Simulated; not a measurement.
Reaction (cleavage of the Sn–B bond): `[BH2][SnH2][OH]` + CH₃NH₂ → `C[NH][SnH2][OH]` + BH₃

Calculated with an electronic-structure code (gas phase, PBE0-D4/def2-TZVP geometries, no zero-point term in ΔE). CCSD(T)/CBS is the MP2 limit (def2-TZVPP, def2-QZVPP) plus CCSD(T) − MP2 in def2-TZVPP, frozen cores. This one scheme is used for every species. Functionals use def2-TZVPP. B3LYP here is the variant with VWN-RPA as its local correlation; programs differ in this. Elements past krypton have def2 core potentials. For Sn outer-core shells are correlated without core-valence functions, which leaves a few kJ/mol of doubt a bond. Each species was taken in one conformer, which may not be the lowest.

```
             level  ΔE (kcal/mol)  difference from CCSD(T)/CBS
         r2SCAN-D4           -1.4                          1.5
           PBE0-D4           -0.1                          2.8
          B3LYP-D4           -2.5                          0.4
            B2PLYP           -2.7                          0.2
               PBE            0.7                          3.6
    MP2/def2-TZVPP           -4.2                         -1.3
   CCSD/def2-TZVPP           -2.1                          0.8
CCSD(T)/def2-TZVPP           -2.6                          0.3
    MP2/def2-QZVPP           -4.5                         -1.6
      HF/CBS(def2)           -2.9                          0.0
       CCSD(T)/CBS           -2.9                            0
```

Largest T1 diagnostic among the species: 0.014.

The D4 term adds −1.4 kcal/mol with B3LYP and −0.8 kcal/mol with PBE0; it sums over pairs of atoms, weighted by their polarisabilities, and B3LYP, whose exchange is more repulsive, gets the larger term.

CCSD(T)/CBS has its own doubt, a few kJ/mol and more with outer-core shells, so smaller differences from it don't rank the levels.

Wall times of runs on species here (4 to 11 atoms): PBE0-D4/def2-TZVPP single point (4 runs), 0.45 to 2.6 s each; r2SCAN-D4/def2-TZVPP single point (4 runs), 0.9 to 4.4 s each; PBE0-D4/def2-TZVP relaxation (4 runs), 2 to 25 s each; CCSD(T)/def2-TZVPP single point (4 runs), 0.85 s to 3 min each. They ran on 2 to 4 threads of Arm Neoverse V1 or Arm Neoverse V2 (where recorded). Some hosts were shared with other jobs. The program was a development build.
